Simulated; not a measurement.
Values are calculated unless marked as measured or tabulated.
Task: These are the eigenvalues of the occupied orbitals of an atom or ion with whole-number occupations (hartree). Code: a radial shooting solver on a logarithmic mesh with Libxc functionals. Model: non-relativistic Kohn-Sham, TPSS, spin-polarised, spherical densities, point nucleus; meta-GGA in the generalised Kohn-Sham scheme.

orbital  eigenvalue
1s up     -3870.617
1s down   -3870.615
2s up     -680.9159
2s down   -680.9150
2p up     -659.3516
2p down   -659.3496
3s up     -178.9708
3s down   -178.9694
3p up     -168.4125
3p down   -168.4106
3d up     -148.7576
3d down   -148.7557
4s up     -51.72840
4s down   -51.72635
4p up     -46.81129
4p down   -46.80884
4d up     -37.66239
4d down   -37.65953
4f up     -24.99755
4f down   -24.99443
5s up     -17.37758
5s down   -17.37013
5p up     -15.41154
5p down   -15.40347
5d up     -11.92764
5d down   -11.91666
6s up      -7.84650
6s down    -7.77821
6p up      -7.09511

Which element is it, and in what charge state? The configuration may be excited. Open shells, if any, are filled with parallel spins first.

Result: Z = 94, plutonium, charge +13: Pu13+ in [Hg] 6p1. The list shows which subshells hold electrons but not how many an open one holds; the 1s level, -3870.6 hartree, gives Z - s = 88.0 by -(Z - s)^2/2, which with screening narrows Z to a few neighbours, and the depths of the outer levels then fix element, charge and occupations together.

Timing: the run behind this needed 0.23 s of wall time on one thread (processor not recorded).
